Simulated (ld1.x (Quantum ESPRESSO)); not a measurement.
## Which change was made? (Am, TM semilocal)

```
Element                 : americium
Generator               : ld1.x (Quantum ESPRESSO) 7.5
Type                    : norm-conserving Troullier–Martins (semilocal form)
Functional              : LDA (PZ)
Relativity              : scalar-relativistic
Frozen core             : [Xe] 4f14 5d10 5f6
Valence charge          : 11
Reference configuration : 6s2 6p6 6d1.5 7s1.5 7p0
Partial waves           : 6p (bound): rc 2.90 bohr; 6d (bound): rc 3.70 bohr; 6s (bound): rc 2.40 bohr
Local potential         : the s channel
Core correction         : none
```

Occupied shells without a wave of their own: 7s. They enter only through the test configuration that unscreens the potential.

Cutoffs, loose and tight: the cutoffs (Ry, on a coarse ladder) from which the occupation-weighted sum of valence levels, in a spherical-Bessel basis at the reference potential, stays within 10 and 1 mRy of its value at 400 Ry. They do not see the model core or the augmentation charge, which bear on the density cutoff. Test errors are all-electron minus pseudo excitation energies from the reference, over the configurations 6s2 6p6 6d1 7s2 7p0; 6s2 6p6 6d1 7s1 7p0; 6s2 6p6 6d1 7s0 7p0; 6s2 6p6 6d1 7s0 7p2; 6s2 6p6 6d0 7s2 7p0; 6s2 6p6 6d0 7s2 7p1; 6s2 6p6 6d1 7s0 7p1 (two spin-polarised tests are not counted in the largest error); variants that change the core or the reference have their own tests. The largest error is taken over the tests solved by every variant that gives reliable tests at all, those not shown here included: 6s2 6p6 6d0 7s2 7p0; 6s2 6p6 6d1 7s0 7p0; 6s2 6p6 6d1 7s1 7p0.

The base gives: outcome: generated, misses its reference levels by 2.18 eV; cutoff, loose: 21 Ry; cutoff, tight: 35 Ry; bound ghosts: none; largest test error (meV): -5122.

Problem. After one change the result is: outcome: failed: run_pseudo: Errors in PS-KS equation. Which change was it?
A. reference 6s2 6p6 6d1 7s0.5 7p0
B. type RRKJ, which also changes the form from semilocal to separable; local potential the d channel; rho0 0.01
C. wave 6s (bound): rc 2.40 bohr becomes 6s (bound): rc 2.66 bohr

Solution. C. The others give: type RRKJ, which also changes the form from semilocal to separable; local potential the d channel; rho0 0.01 → outcome: generated, misses its reference levels by 0.99 eV; cutoff, loose: 25 Ry; cutoff, tight: 30 Ry; bound ghosts: none; largest test error (meV): -2674 | reference 6s2 6p6 6d1 7s0.5 7p0 → outcome: generated, misses its reference levels by 3.68 eV; cutoff, loose: 18 Ry; cutoff, tight: 35 Ry; bound ghosts: p; largest test error (meV): -17639 over the solved tests; 1 of 9 tests not solved or not reliable. In the semilocal form every listed channel keeps its own potential, so the choice of the local channel does not act on these tests. It acts once the file is put into the separable form.

Time and hardware: 4 timed runs behind this (1 unconverged or failed) lasted 0.8 to 5.4 s of wall time each, on one thread (processor not recorded).
